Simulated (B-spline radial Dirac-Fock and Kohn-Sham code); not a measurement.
**Satellites and hypersatellites of the K lines of Cm⁵⁰⁺**

System: Cm⁵⁰⁺ in the configuration [Kr] 4d10.

Model: Dirac-Fock energy differences between relaxed states, corrected for Breit and QED terms. Program: a radial atomic solver. Each two-hole energy is an average over J within one jj subconfiguration, not an observable level; in light atoms, where LS coupling holds, the j-resolved values are not observed lines, and for a K spectator the Kα1 hypersatellite is nearly forbidden. Electron correlation is not included.

Lines without a spectator: Kα2 (K-L2) 104578.5 eV, Kα1 (K-L3) 109260.1 eV, Kβ3 (K-M2) 122321.9 eV, Kβ1 (K-M3) 123442.8 eV. Shifts in eV with one spectator hole (a dash: not computed, or left out as unreliable):

```tsv
spectator hole	Kα2	Kα1	Kβ3	Kβ1
K (1s)	+1516.2	+1727.2	+1995.7	+2048.0
L2 (2p1/2)	+220.1	+326.0	–	+552.7
L3 (2p3/2)	+115.0	+145.5	+327.0	–
M2 (3p1/2)	–	+58.5	+99.3	+119.9
M3 (3p3/2)	+20.88	–	+67.6	+73.1
M4 (3d3/2)	+6.02	+4.25	–	–
M5 (3d5/2)	-0.64	+5.89	–	–
```
